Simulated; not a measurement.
Values are calculated unless marked as measured or tabulated.
All-electron atom: the actinium ion Ac51+ in [Kr] 4d2. Code: a radial shooting solver on a logarithmic mesh with Libxc functionals. Model: scalar-relativistic Kohn-Sham, SCAN, spin-polarised, spherical densities, finite nucleus; open shells are filled with parallel spins first (spin-orbit coupling, left out, can overturn this in heavy ions); meta-GGA in the generalised Kohn-Sham scheme; Fermi nuclear charge, rms radius 5.6697 fm.

Normalised radial functions P(r) = r R(r), r in bohr:

| r | 3d down |
|---|---|
| 0.0005648 | 0.0000 |
| 0.0008095 | 0.0001 |
| 0.001151 | 0.0001 |
| 0.00165 | 0.0003 |
| 0.002365 | 0.0009 |
| 0.003362 | 0.0023 |
| 0.004819 | 0.0058 |
| 0.006908 | 0.0150 |
| 0.009822 | 0.0371 |
| 0.01408 | 0.0911 |
| 0.02018 | 0.2147 |
| 0.02869 | 0.4661 |
| 0.04113 | 0.9374 |
| 0.05895 | 1.6510 |
| 0.08382 | 2.4057 |
| 0.1201 | 2.7528 |
| 0.1722 | 2.2237 |
| 0.2448 | 1.1342 |
| 0.3509 | 0.2960 |
| 0.503 | 0.0304 |
| 0.7153 | 0.0009 |
| 1.025 | 0.0000 |

3d down: eigenvalue -5826.9 eV, 0 radial nodes, <r> = 0.141 bohr, 90 % of the charge inside 0.218 bohr.

Empty levels of this run are not shown, since the potential may be unsettled where no density lies.

Time and hardware: the calculation behind this took 0.16 s of wall time on one thread (processor not recorded).
